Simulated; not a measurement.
Lr2+, 101 electrons, occupied as [Rn] 5f14 7s1. Calculated with a radial shooting solver on a logarithmic mesh with Libxc functionals: scalar-relativistic Kohn-Sham, PBEsol, spin-polarised, spherical densities, finite nucleus; open shells are filled with parallel spins first (spin-orbit coupling, left out, can overturn this in heavy ions); Fermi nuclear charge, rms radius 5.95 fm (estimated from 0.836 A^(1/3) + 0.57 fm).

Local quantities along the radius. ELF = 1/(1 + alpha^2) is the electron localisation function; alpha = (tau - tau_W)/tau_unif compares the Pauli kinetic energy density with that of the uniform gas (summed over spins). tau is taken from the large components.

```
   r/bohr * ELF (the largest magnitude, 1, reaches the edge; | marks zero)
 0.001239 |                                                      *
 0.001706 |                                                      *
  0.00233 |                                                      *
 0.003183 |                                                      *
 0.004349 |                                                     *
 0.005942 |                                                    *
 0.008117 |                                              *
  0.01109 |                              *
  0.01527 |                  *
  0.02086 |                        *
   0.0285 |                                     *
  0.03894 |                                       *
   0.0532 |                        *
  0.07267 |                     *
  0.09928 |                                     *
   0.1367 |                            *
   0.1868 |                   *
   0.2552 |                                      *
   0.3486 |                          *
   0.4763 |                   *
   0.6507 |                                  *
   0.8889 |                          *
    1.224 |                          *
    1.672 |                        *
    2.285 |           *
    3.121 |              *
    4.264 |                                        *
    5.825 |                                                 *
    7.958 |                                            *
```

On this mesh the ELF has minima near r = 0.015, 0.062, 0.16, 0.41, 1.0, 2.7 bohr, which separate the shells, and maxima near 0.033 (0.75), 0.099 (0.68), 0.26 (0.70), 0.65 (0.64), 1.4 (0.51), 5.8 (0.90).

Self-consistent cycle (total energy in hartree, residual of the potential): 1: -37458.53311, 3e+01; 2: -37481.76503, 1e+01; 3: -37483.62173, 2e+00; 4: -37482.49834, 1e+00; 5: -37482.74143, 2e-01; 6: -37482.76332, 5e-02; 7: -37482.76518, 1e-02; 8: -37482.76525, 4e-03; 9: -37482.76527, 6e-04; 10: -37482.76527, 2e-04; 11: -37482.76527, 2e-05; 12: -37482.76527, 9e-07; 13: -37482.76527, 2e-07; 14: -37482.76527, 3e-08; 15: -37482.76527, 1e-08.

Cost: the calculation behind this needed 0.41 s on one thread (processor not recorded).
